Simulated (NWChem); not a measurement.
```json
[
 {"": "A", "SMILES": "F[Si@H]1C(OC1)=O", "formula": "C2H3FO2Si", "geometry optimised at": "PBE-D3(BJ)/def2-SVP"},
 {"": "B", "SMILES": "[O]=[Mo]([OH])([F])([F])[F]", "formula": "MoHO2F3", "geometry optimised at": "PBE-D3(BJ)/def2-SVP"},
 {"": "C", "SMILES": "BF", "formula": "BH2F", "geometry optimised at": "B3LYP/6-31G* (spherical d)"},
 {"": "D", "SMILES": "C=C[Si](F)(F)F", "formula": "C2H3F3Si", "geometry optimised at": "PBE0/def2-SVP"}
]
```

Problem. Rank by dipole moment, lowest first, as NWChem gives it at B3LYP/def2-SVP; def2 core potentials past Kr. Flexible species stand in one conformer each, which need not be the lowest.

Solution. C (0.60 D), B (1.04 D), D (2.72 D), A (3.73 D)
